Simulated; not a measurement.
Results of a calculation; reference values are marked as such.
The fermium ion Fm+, configuration [Rn] 5f11 7s1 7p1 (not the ground configuration). Code: a radial shooting solver on a logarithmic mesh with Libxc functionals. Model: Dirac Kohn-Sham, LDA (Slater exchange, Perdew-Wang correlation), spin-unpolarised, spherical densities, finite nucleus; open shells fill j = l - 1/2 first; Fermi nuclear charge, rms radius 5.89 fm (estimated from 0.836 A^(1/3) + 0.57 fm).

Spin-orbit splittings of the eigenvalues, e(l+1/2) - e(l-1/2), with zeta = 2 splitting/(2l+1) and mean radii in bohr:

| shell | occ. | splitting (eV) | zeta (eV) | <r> j=l-1/2 | <r> j=l+1/2 |
|---|---|---|---|---|---|
| 2p | 6 | 5840 | 3893 | 0.03952 | 0.05090 |
| 3p | 6 | 1375 | 916.4 | 0.1209 | 0.1412 |
| 3d | 10 | 264.4 | 105.7 | 0.1211 | 0.1270 |
| 4p | 6 | 373.4 | 248.9 | 0.2761 | 0.3150 |
| 4d | 10 | 66.32 | 26.53 | 0.3086 | 0.3197 |
| 4f | 14 | 18.42 | 5.264 | 0.3023 | 0.3076 |
| 5p | 6 | 97.39 | 64.93 | 0.5836 | 0.6654 |
| 5d | 10 | ? | ? | 0.7268 | 0.7547 |
| 5f | 11 | 2.072 | 0.5920 | 1.058 | 1.093 |
| 6p | 6 | 15.54 | 10.36 | 1.378 | 1.643 |
| 7p | 1 | 1.523 | 1.015 | 3.959 | 4.609 |

Estimate the 5d splitting.

Answer. 14.42 eV (zeta = 5.770 eV).

The run behind this needed 0.2 s (wall time) on one thread (processor not recorded).
